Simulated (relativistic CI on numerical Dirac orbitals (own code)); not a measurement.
# Hs³⁺: what numerical and physical settings do to a radial Dirac CI calculation

Reference input:

```
atom Hs  Z=108  charge=3  electrons=105
nucleus A=269  rms_radius_fm=5.9666
hamiltonian dirac-coulomb  breit=on  qed=on  c_scale=1
orbitals kli  potential=per-configuration
slater_scale 1
correlation none
mixing on
grid step=0.0125 r_max=80.9
scf mixing=0.4 start=green max_iterations=150 tolerance=2e-08 node_fill=0.05
configurations
  [Rn] 5f14 6d4 7s
  [Rn] 5f14 6d5
end
```

Computed lowest total energy -42717.29823 Ha, first excitation 3951.5 cm⁻¹, 26 SCF steps. Runs with settings changed; * marks those that are bad on purpose (the QED terms keep the true α when c is scaled):

```
                                                             Changed        Outcome  Lowest level    ΔE (Ha)  First excitation (cm⁻¹)  SCF steps                                                                                              Message
Breit term off, end of the grid at 121.35 bohr, speed of light × 0.8      converged   6d⁴7s ⁶D1/2      -6840                   6673.7         26                                                                                                     
               Slater scale 0.5, SCF tolerance 1e-10, SCF mixing 0.2      converged   6d⁴7s ⁴P1/2     0.0537                   4214.8         41                                                                                                     
                                                     SCF mixing 0.05      converged   6d⁴7s ⁶D1/2  -1.19e-08                   3951.5         46                                                                                                     
                                    Breit term off, Slater scale 1.2      converged   6d⁴7s ⁶D1/2        -69                   3929.1         26                                                                                                     
                                               SCF tolerance 1e-14 *  not converged                                                           54  SCF of 1s2 2s2 2p6 3s2 3p6 3d10 4s2 4p6 4d10 4f14 5s2 5p6 5d10 5f14 6s2 6p6 6d4 7s did not converge
                                                    SCF mixing 1.3 *      converged   6d⁴7s ⁶D1/2  -3.29e-08                   3951.5         41
```

With so few configurations and no correlation, terms lie too far apart (by 10 to 50 % near neutrality), their order can be wrong, and levels of other configurations are missing.
